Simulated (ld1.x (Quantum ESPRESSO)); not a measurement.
## Building the PAW potential for sulfur (S) (PBEsol, non-relativistic).

ld1.x (Quantum ESPRESSO) 7.5 input, shortened:

```
&input
   title='S', zed=16., rel=0, dft='PBESOL', iswitch=3,
   config='[Ne] 3s2 3p4 3d-2'
 /
 &inputp
   pseudotype=3, lpaw=.true., tm=.true., lloc=-1, rcloc=1.50,
   nlcc=.true., new_core_ps=.true.,
   which_augfun='PSQ', rmatch_augfun_nc=.true.
 /
5
3S  1  0   2.00   0.00  0.90  1.25  0.0
3S  1  0   0.00   3.00  0.90  1.25  0.0
3P  2  1   4.00   0.00  1.50  1.70  0.0
3P  2  1   0.00  -0.05  1.50  1.70  0.0
3D  3  2  -2.00   0.20  1.30  1.75  0.0
 &test
   configts(1)='3s2 3p4'
 /
```

(1) Estimate the cutoffs (Ry, on a coarse ladder) from which the occupation-weighted sum of valence levels, in a spherical-Bessel basis at the reference potential, stays within 10 and 1 mRy of its value at 400 Ry.

(2) What does a ghost test show?

(3) Is the overlap operator S = 1 + Σ q|β⟩⟨β| positive definite (Bessel basis up to 400 Ry)?

(4) Which valence shell sets the plane-wave cutoff?

Results:

(1) 25 Ry and 45 Ry.

(2) No extra level below or beside the all-electron valence levels (s, p, d, f tested).

(3) Yes: its lowest eigenvalue is 0.52 (s channel).

(4) 3s: its level needs 30 Ry to come within 1 mRy, against 21 Ry for 3p.

Its largest configuration-test error is -30 meV (3s2 3p1). Test run stopped at test 4 of 7 (negative rho).

The run behind this took 2.3 s of wall time on one thread (processor not recorded).
